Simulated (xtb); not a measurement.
C3H8Si, charge +1, quartet, at the geometry of the source list (a state made from the parent by changing its charge; the spin is typed, not shown lowest).

xtb was given this input:
```
$ xtb mol.xyz --gfn 0 --chrg 1 --uhf 3 --json

# file mol.xyz
12

C      0.73080000     0.28530000     0.78140000
C      0.81290000    -0.81900000    -0.29210000
Si    -0.98180000    -0.45530000    -0.84250000
C     -0.56640000     0.99130000     0.33690000
H      1.60120000     0.94110000     0.80280000
H      0.61410000    -0.14870000     1.77440000
H      1.56060000    -0.59170000    -1.05070000
H      1.04610000    -1.80480000     0.10510000
H     -1.98680000    -1.39520000    -0.34160000
H     -1.21750000    -0.14490000    -2.25260000
H     -0.36160000     1.93100000    -0.17410000
H     -1.25170000     1.21090000     1.15310000
```

Problem. What does this run give for the partial charges in atom order, total energy?

Solution. 
```
Item                                                                                                                                      Result
-----------------------------  -----------------------------------------------------------------------------------------------------------------
partial charges in atom order  C1 -0.01, C2 -0.41, Si3 0.55, C4 -0.41, H5 0.16, H6 0.16, H7 0.23, H8 0.23, H9 0.02, H10 0.02, H11 0.23, H12 0.23
total energy                                                                                                                       -10.631055 Ha
```
